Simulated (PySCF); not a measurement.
Ligands exchanged one at a time, In SiH3-N(CH3)2. Isolated molecules, 0 K electronic values unless said otherwise. One relaxed conformer stands for each flexible species; it need not be the lowest. Strings in code marks are SMILES.

Method: PySCF 2.14.0 with PBE-D3(BJ)/def2-TZVP // B3LYP-D3(BJ)/def2-SVP. Excitations are Tamm–Dancoff values on a coarser integration grid. The basis has no diffuse functions, so Rydberg states are missing or too high.

| species | S1–T1 gap (TDA) (eV) | brightest of the four lowest singlets (TDA) (eV) | S1 oscillator strength | HOMO (eV) | LUMO (eV) |
|---|---|---|---|---|---|
| 0 of 3 SiH3 replaced by N(CH3)2 (`[SiH3][In]([SiH3])[SiH3]`) | 0.43 | 5.12 | 0.000 | -6.08 | -3.22 |
| 1 of 3 SiH3 replaced by N(CH3)2 | 1.21 | 3.38 | 0.162 | -4.87 | -2.38 |
| 2 of 3 SiH3 replaced by N(CH3)2 | 0.62 | 3.24 | 0.002 | -4.37 | -1.70 |
| 3 of 3 SiH3 replaced by N(CH3)2 (`C[N](C)[In]([N](C)C)[N](C)C`) | 0.43 | 3.87 | 0.028 | -4.41 | -1.77 |
